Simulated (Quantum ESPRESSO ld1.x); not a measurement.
Values are calculated unless marked as measured or tabulated.
Problem. Coulomb parameter of the 4f shell of the samarium ion Sm+ in the model configuration [Xe] 4f4 5d2 6s1, as a second difference U = [E(n + 0.25) + E(n - 0.25) - 2 E(n)] / (0.25)^2 with all orbitals relaxed. "Bare": the charge of the atom changes with n. "Screened": the 5d shell takes up the change at fixed total charge, which measures U(4f,4f) + U(5d,5d) - 2 U(4f,5d). Level of theory: scalar-relativistic Kohn-Sham, PW91, spin-unpolarised, spherical densities, point nucleus (ld1.x of Quantum ESPRESSO 7.5). Estimate both.

Solution. U(bare) = 16.251 eV, U(screened by 5d) = 5.628 eV, against the Slater integral F0(4f,4f) = 29.212 eV with frozen orbitals.

Cost: 5 timed runs behind this took 1.1 to 1.6 s of wall time each (median 1.4 s), on one thread (processor not recorded).
